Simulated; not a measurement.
Values are calculated unless marked as measured or tabulated.
Problem. Species: neutral copernicium. Configuration: [Rn] 5f14 6d8 7s2 7p2 (a chosen configuration; the ground configuration is not known). Level of theory: Dirac Kohn-Sham, exchange-only PBE, spin-unpolarised, spherical densities, point nucleus; open shells fill j = l - 1/2 first (a radial shooting solver on a logarithmic mesh with Libxc functionals). Some entries of the table are withheld. Estimate them.

| orbital | occ. | eigenvalue (hartree) | <r> (bohr) |
|---|---|---|---|
| 1s1/2 | 2 | -7091.488 | 0.009718 |
| 2s1/2 | 2 | -1441.280 | 0.03995 |
| 2p1/2 | 2 | -1395.209 | 0.03114 |
| 2p3/2 | 4 | -994.3326 | 0.04462 |
| 3s1/2 | 2 | -385.5991 | 0.1062 |
| 3p1/2 | 2 | -365.3690 | 0.09848 |
| 3p3/2 | 4 | -268.4064 | 0.1225 |
| 3d3/2 | 4 | -240.3406 | 0.1044 |
| 3d5/2 | 6 | -223.8999 | 0.1109 |
| 4s1/2 | 2 | -109.9648 | 0.2281 |
| 4p1/2 | 2 | -100.5059 | 0.2243 |
| 4p3/2 | 4 | -72.90056 | 0.2682 |
| 4d3/2 | 4 | -59.26416 | 0.2596 |
| 4d5/2 | 6 | -54.84160 | 0.2711 |
| 4f5/2 | 6 | (1) | 0.2504 |
| 4f7/2 | 8 | (2) | 0.2558 |
| 5s1/2 | 2 | -28.47206 | (3) |
| 5p1/2 | 2 | -24.34272 | (4) |
| 5p3/2 | 4 | -16.45139 | (5) |
| 5d3/2 | 4 | -10.74661 | (6) |
| 5d5/2 | 6 | -9.63926 | (7) |
| 6s1/2 | 2 | -5.18132 | 0.9249 |
| 6p1/2 | 2 | -3.72090 | 0.9906 |
| 5f5/2 | 6 | -2.92723 | 0.7030 |
| 5f7/2 | 8 | -2.69530 | 0.7199 |
| 6p3/2 | 4 | -2.08327 | 1.224 |
| 6d3/2 | 4 | (8) | 1.605 |
| 7s1/2 | 2 | -0.41958 | 2.341 |
| 6d5/2 | 4 | (9) | 1.736 |
| 7p1/2 | 2 | -0.14271 | 3.087 |
| 7p3/2 | 0 | -0.04264 | 4.909 |

Solution. 
(1) 4f5/2 eigenvalue (hartree): -36.94392
(2) 4f7/2 eigenvalue (hartree): -35.64380
(3) 5s1/2 <r> (bohr): 0.4518
(4) 5p1/2 <r> (bohr): 0.4605
(5) 5p3/2 <r> (bohr): 0.5468
(6) 5d3/2 <r> (bohr): 0.5785
(7) 5d5/2 <r> (bohr): 0.6042
(8) 6d3/2 eigenvalue (hartree): -0.49668
(9) 6d5/2 eigenvalue (hartree): -0.36938

Cost: the run behind this took 0.34 s of wall time on one thread (processor not recorded).
